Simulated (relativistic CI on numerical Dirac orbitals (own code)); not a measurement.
**At²³⁺: q coefficients and field-shift factors**

Calculated at this level of theory: Dirac-Coulomb-Breit CI, orbitals from a KLI potential per configuration, derivatives by finite differences, unscaled Slater integrals, QED left out (own radial code, finite nucleus).

Configurations in the expansion (outside the closed core [Kr] 4d10): 4f¹⁴5s², 4f¹⁴5s5p, 4f¹⁴5s5d, 4f¹³5s²5p, 4f¹⁴5p², 4f¹³5p³, 4f¹⁴5d², 4f¹³5p5d². Double excitations out of closed p, d and f shells are left out; levels of such configurations are missing from the list, as are those of other unlisted configurations, and high levels can miss mixing partners.

With x = (α/α₀)² − 1 an excitation energy changes as ω = ω₀ + qx; K = 2q/ω₀ is the relative enhancement. Terms are leading LS components, so labels can repeat. The field-shift factor is F = δν/δ⟨r²⟩ for the transition from the lowest level.

Lowest level 4f¹⁴5s² ¹S0.

```tsv
Level	ω₀ (cm⁻¹)	q (cm⁻¹)	K	F (GHz/fm²)
4f¹⁴5s5p ³P°0	382383	77940	0.408	-1350
4f¹⁴5s5p ³P°1	415402	91200	0.439	-1360
4f¹⁴5s5p ³P°2	713902	518400	1.45	-1490
4f¹⁴5s5p ¹P°1	798166	504700	1.26	-1470
4f¹⁴5p² ³P0	878752	176900	0.403	-2740
4f¹³5s²5p ³D3	899225	-678400	-1.51	236
4f¹³5s²5p ³G4	903152	-678300	-1.5	236
4f¹³5s²5p ³G3	951970	-631400	-1.33	241
4f¹³5s²5p ³F2	960975	-627100	-1.31	239
4f¹⁴5p² ³P1	1178334	604300	1.03	-2870
4f¹⁴5p² ¹D2	1184272	601000	1.02	-2800
4f¹³5s²5p ³G5	1227903	-236000	-0.384	94.3
4f¹³5s²5p ¹D2	1231543	-231600	-0.376	87.4
```

At this charge energies of transitions that change n are usually good to better than 1 %, and those within a shell (Δn = 0) to a few per cent.
